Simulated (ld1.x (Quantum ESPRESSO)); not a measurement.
# Before and after: TM potential for berkelium

* Element: Bk
* Generator: ld1.x (Quantum ESPRESSO) 7.5
* Type: norm-conserving Troullier–Martins (Kleinman–Bylander form)
* Functional: LDA (PZ)
* Relativity: scalar-relativistic
* Frozen core: [Xe] 4f14 5d10
* Valence charge: 19
* Reference configuration: 5f9 6s2 6p6 6d0 7s0 7p0 (charge +2)
* Partial waves: 6s (bound): rc 1.60 bohr; 6d (bound, empty): rc 4.00 bohr; 5f (bound): rc 1.45 bohr; 6p (bound): rc 2.40 bohr
* Local potential: the p channel
* Core correction: Bessel-smoothed model core, default radius (core density twice the valence density)

Change: wave 6p (bound): rc 2.40 bohr becomes 6p (bound): rc 2.18 bohr.

Cutoffs: the cutoffs (Ry, on a coarse ladder) from which the occupation-weighted sum of valence levels, in a spherical-Bessel basis at the reference potential, stays within 10 and 1 mRy of its value at 400 Ry; they do not see the model core or the augmentation charge, which bear on the density cutoff. Errors are all-electron minus pseudo energies relative to the spin-unpolarised reference configuration.

Question: How do hardness, ghosts and transferability respond?

Answer: The potential gets neither clearly harder nor softer (140 Ry and 180 Ry → 140 Ry and 180 Ry); the f channel sets the loose cutoff, while the largest relative change is in p, which becomes harder; of the 8 tests that both files solve, the error grows in 0 and shrinks in 7 by more than 15 % and 0.3 meV (median size 2653.8 → 1210.8 meV); neither file shows a bound ghost at the reference potential, the only one tested. Less of the atom is replaced, so other configurations are described better.

| quantity | base | changed |
| --- | --- | --- |
| cutoff, loose | 140 Ry | 140 Ry |
| cutoff, tight | 180 Ry | 180 Ry |
| loose cutoff by channel (10 mRy a level) | s 50 Ry, f 110 Ry, p 10 Ry | s 50 Ry, f 110 Ry, p 21 Ry |
| bound ghosts | none | none |
| tests counted (converged, no solver errors) | 8 of 9 | 8 of 9 |
| error for 5f9 6s2 6p6 6d0 7s2 7p0, meV [ΔE -19.23 eV] | +2615 | +1155 |
| error for 5f9 6s2 6p6 6d0 7s1 7p0, meV [ΔE -12.44 eV] | +1789 | +779 |
| error for 5f8 6s2 6p6 6d0 7s0 7p0, meV [ΔE 24.85 eV] | +88 | +52 |
| error for 5f9 6s2 6p5 6d0 7s2 7p0, meV [ΔE 9.56 eV] | +4290 | +1891 |
| error for 5f9 6s1 6p6 6d0 7s2 7p0, meV [ΔE 40.98 eV] | +4651 | +2036 |
| error for 5f8 6s2 6p6 6d1 7s2 7p0, meV [ΔE -15.07 eV] | +3917 | +1660 |
| error for 5f9 6s2 6p6 6d0 7s0 7p0 (spin-polarised), meV [ΔE -3.10 eV] | +135 | +133 |
| error for 5f9 6s2 6p6 6d0 7s2 7p0 (spin-polarised), meV [ΔE -22.29 eV] | +2693 | +1266 |
| s: phases at 4.34 bohr within 0.05 rad from the reference energy up to (Ry; the scan ends near 5) | -1.7 | -1.6 |
| p: phases at 4.34 bohr within 0.05 rad from the reference energy up to (Ry; the scan ends near 5) | -1.0 | -0.9 |
| d: phases at 4.34 bohr within 0.05 rad from the reference energy up to (Ry; the scan ends near 5) | 2.8 | 3.2 |
| f: phases at 4.34 bohr within 0.05 rad from the reference energy up to (Ry; the scan ends near 5) | n/a | n/a |

Base: Tests not counted: 5f9 6s2 6p6 6d0 7s0 7p2 (solver errors, printed error -7.6 eV). These tests converged, but a pseudo level misses the all-electron one widely, so the file describes the atom poorly there or has found another state: 5f9 6s2 6p6 6d0 7s2 7p0: 5f by 1.8 eV (a node warning on the way); 5f8 6s2 6p6 6d0 7s0 7p0: empty 7p by 11.6 eV (a node warning on the way); 5f9 6s2 6p5 6d0 7s2 7p0: 5f by 2.6 eV; 5f9 6s1 6p6 6d0 7s2 7p0: 5f by 2.9 eV; 5f8 6s2 6p6 6d1 7s2 7p0: 5f by 2.4 eV. Changed file: Tests not counted: 5f9 6s2 6p6 6d0 7s0 7p2 (solver errors, printed error -2640 eV).

Of two timed runs behind this, the shorter took 4 s of wall time and the longer 4.3 s, on one thread (processor not recorded).
